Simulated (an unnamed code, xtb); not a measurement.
## Two structures of CH5ClFInSi

We compare X, `[CH3][In]([Cl])[SiH2]F`, a singlet, with Y, a singlet given by its coordinates. Both are isolated molecules in the gas phase, relaxed with PBE0-D3(BJ)/def2-SVP; the shapes shown needn't be the lowest conformers.

X (Å):

```yaml
atoms:
  - { symbol: C, position_ang: [-0.1024, -2.1476, -0.3940] }
  - { symbol: Cl, position_ang: [2.1776, 0.8294, -0.3553] }
  - { symbol: F, position_ang: [-3.1850, 1.4616, 0.1494] }
  - { symbol: In, position_ang: [-0.0534, -0.0073, -0.2302] }
  - { symbol: Si, position_ang: [-1.6425, 1.9972, 0.0614] }
  - { symbol: H, position_ang: [-1.1260, -2.5371, -0.3138] }
  - { symbol: H, position_ang: [0.3280, -2.4340, -1.3647] }
  - { symbol: H, position_ang: [0.5214, -2.5746, 0.4047] }
  - { symbol: H, position_ang: [-1.5483, 2.9374, -1.0947] }
  - { symbol: H, position_ang: [-1.3446, 2.7469, 1.3178] }
```

Y (Å):

```yaml
atoms:
  - { symbol: C, position_ang: [0.0144, 0.4100, -1.3302] }
  - { symbol: Cl, position_ang: [-1.3293, 2.5090, 1.4383] }
  - { symbol: F, position_ang: [-0.4562, -1.1553, 0.8576] }
  - { symbol: In, position_ang: [0.5005, 1.2360, 0.6349] }
  - { symbol: Si, position_ang: [-0.7004, -1.2075, -0.8008] }
  - { symbol: H, position_ang: [0.0356, -2.4129, -1.2693] }
  - { symbol: H, position_ang: [-2.1663, -1.3544, -0.9944] }
  - { symbol: H, position_ang: [0.9179, 0.3173, -1.9506] }
  - { symbol: H, position_ang: [-0.7100, 1.0784, -1.8178] }
  - { symbol: H, position_ang: [1.9166, 1.2586, 1.5966] }
```

Close contacts (Å): C1–In4 2.19, C1–Si5 1.85, Cl2–In4 2.37, F3–In4 2.59, F3–Si5 1.68, In4–Si5 3.08, C1–H8 1.10, C1–H9 1.10, In4–H10 1.71, Si5–H6 1.49, Si5–H7 1.49.

Task: Which of the two would you expect CCSD(T)/def2-SVP + ΔMP2/def2-TZVPP electronic energies to favour?

Result: Too close to call at this level: CCSD(T)/def2-SVP + ΔMP2/def2-TZVPP gives E(Y) − E(X) = +0.58 kcal/mol.

Level by level:

| level | geometry | E(Y) − E(X) (kcal/mol) | departure from the last row (kcal/mol) | job, with rough time for the two |
| --- | --- | --- | --- | --- |
| PBE0-D3(BJ)/def2-SVP | PBE0-D3(BJ)/def2-SVP | −0.13 | −0.72 | optimisation, 4.4 min |
| HF/def2-SVP | PBE0-D3(BJ)/def2-SVP | −1.07 | −1.65 | part of the CCSD(T) run |
| MP2/def2-SVP | PBE0-D3(BJ)/def2-SVP | −3.91 | −4.49 | part of the CCSD(T) run |
| CCSD(T)/def2-SVP | PBE0-D3(BJ)/def2-SVP | −2.56 | −3.14 | single point |
| CCSD(T)/def2-SVP + ΔMP2/def2-TZVPP | PBE0-D3(BJ)/def2-SVP | +0.58 |  | single point, 64 s |

The largest departure from CCSD(T)/def2-SVP + ΔMP2/def2-TZVPP is that of MP2/def2-SVP, 4.49 kcal/mol. Levels run at GFN2-xTB geometries aren't shown. The last row adds to CCSD(T) the change of the MP2 difference between the two basis sets, here +3.14 kcal/mol, a large step that makes the value less sure.

With harmonic frequencies from PBE0-D3(BJ)/def2-SVP (ideal gas, rigid rotor, one conformer each, 600 K, 1 atm): on the last row, ΔE + ΔZPE = −1.16 kcal/mol. A mode under 50 cm⁻¹ makes harmonic enthalpies and free energies unreliable, so none is given.

The correlated steps freeze 16 core orbitals; the filled d shell of In is correlated, in a basis made for valence electrons. Atoms past krypton carry core potentials in the def2 sets and no spin–orbit term is included. Run with the unnamed code; the last row on 2 threads of Intel(R) Xeon(R) Platinum 8259CL CPU @ 2.50GHz (Skylake/Cascade Lake) on a shared host.

Hardware: 2 threads of Intel Xeon Platinum 8259CL (Skylake/Cascade Lake). The machines were shared with other jobs. The unnamed code was a development build.
